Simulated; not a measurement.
Computed with an electronic-structure code on PBE0-D4/def2-TZVP structures; ΔE is electronic, products minus reactants. CCSD(T)/CBS is the MP2 limit (def2-TZVPP, def2-QZVPP) plus CCSD(T) − MP2 in def2-TZVPP, frozen cores. This one scheme is used for every species. Functionals use def2-TZVPP. HSE06 is defined as in plane-wave codes. Each species was taken in one conformer, which may not be the lowest.

Consider the cleavage of the Si–Si bond: `F[Si](F)(Cl)[SiH2]Cl` + `C=N` → `C=N[SiH2]Cl` + `F[SiH](F)Cl`.

```json
{"level": "LDA (SPW92)", "ΔE (kcal/mol)": "-13.9"}
{"level": "r2SCAN0-D4", "ΔE (kcal/mol)": "-15.7"}
{"level": "CAM-B3LYP-D4", "ΔE (kcal/mol)": "-16.2"}
{"level": "PBE", "ΔE (kcal/mol)": "-12.1"}
{"level": "HSE06", "ΔE (kcal/mol)": "-13.5"}
{"level": "RPA@PBE/def2-TZVPP", "ΔE (kcal/mol)": "-15.3"}
{"level": "CCSD(T)/def2-TZVPP", "ΔE (kcal/mol)": "-15.9"}
{"level": "HF/CBS(def2)", "ΔE (kcal/mol)": "-20.1"}
```

Question: What does CCSD(T)/CBS give? (Estimate.)

Answer: The calculation gave: -15.8 kcal/mol. The listed levels differ from it by 1.9, 0.1, -0.4, 3.7, 2.3, 0.5, -0.1, -4.3 kcal/mol.

Question: What do rigid-rotor, harmonic-oscillator terms from PBE0-D4/def2-TZVP frequencies (298.15 K, 1 bar) make of the CCSD(T)/CBS value? (Best estimate.)

Answer: The calculation gave: ΔZPE = -0.6 kcal/mol, ΔH = -17.2 kcal/mol, ΔS = -11 J/(mol·K), ΔG = -16.4 kcal/mol. Modes under 50 cm⁻¹ make the entropy rough.

Largest T1 diagnostic among the species: 0.012.

From BLYP to BHLYP (50 % exact exchange), in def2-TZVPP and without D4, ΔE moves by −2.9 kcal/mol. Leaving LDA and LC-ωPBE aside and taking each functional with its dispersion term where it has one, the values, not all of them listed here, spread over 5.6 kcal/mol, from B2PLYP to PBE-D4. LDA lies −1.8 kcal/mol from PBE without D4.

CCSD(T)/CBS has its own doubt, a few kJ/mol and more with outer-core shells, so smaller differences from it don't rank the levels.

Wall-clock times of runs on species here (5 to 8 atoms): PBE-D4/def2-TZVPP single point (4 runs), 1.2 to 3 s each; PBE0-D4/def2-TZVPP single point (4 runs), 0.8 to 4.1 s each; B3LYP-D4/def2-TZVPP single point (4 runs), 0.95 to 6.5 s each; MP2/def2-QZVPP single point (3 runs), 15 to 20 s each; PBE0-D4/def2-TZVP relaxation (4 runs), 8.5 to 44 s each; PBE0-D4/def2-TZVP vibrational analysis (4 runs), 11 s to 2.3 min each. They ran on 2 to 4 threads of Arm Neoverse V1 or Arm Neoverse V2 (where recorded). Some hosts were shared with other jobs. The program was a development build.
